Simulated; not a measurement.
`[SiH3]O[CH2][AlH][Cl]` + HCl → `[Cl][AlH][Cl]` + `CO[SiH3]`  (ligand exchange at the Al–C bond)

Computed with an electronic-structure code on PBE0-D4/def2-TZVP structures; ΔE is electronic, products minus reactants. CBS: MP2 limit from def2 TZ/QZ plus the TZ coupled-cluster correction, frozen cores. This one scheme is used for every species. Functionals use def2-TZVPP. B3LYP here is the variant with VWN-RPA as its local correlation; programs differ in this. One conformer a species, not always the lowest.

| species | B3LYP-D4 energy (Eh) |
| --- | --- |
| `[SiH3]O[CH2][AlH][Cl]` | -1109.30256 |
| HCl | -460.83661 |
| `[Cl][AlH][Cl]` | -1163.66015 |
| `CO[SiH3]` | -406.54574 |

(1) Work out ΔE.

Largest T1 diagnostic among the species: 0.011.

## Answers

(1) ΔE = (-1163.66015) + (-406.54574) − (-1109.30256) − (-460.83661) = -0.06672 Eh = -175.2 kJ/mol. CCSD(T)/CBS gives -174.4 kJ/mol.

The D4 term adds +9.1 kJ/mol with B3LYP and +5.2 kJ/mol with PBE0; it sums over pairs of atoms, weighted by their polarisabilities, and B3LYP, whose exchange is more repulsive, gets the larger term. From PBE to PBE0 (25 % exact exchange), in def2-TZVPP and without D4, ΔE moves by −7.5 kJ/mol.

Wall-clock times of runs on species here (2 to 11 atoms): PBE0-D4/def2-TZVPP single point (4 runs), 0.2 to 3.3 s each; CCSD(T)/def2-TZVPP single point (4 runs), 0.25 s to 2.3 min each. They ran on 2 to 4 threads of Arm Neoverse V2 (where recorded). Some hosts were shared, and the program was a development build.
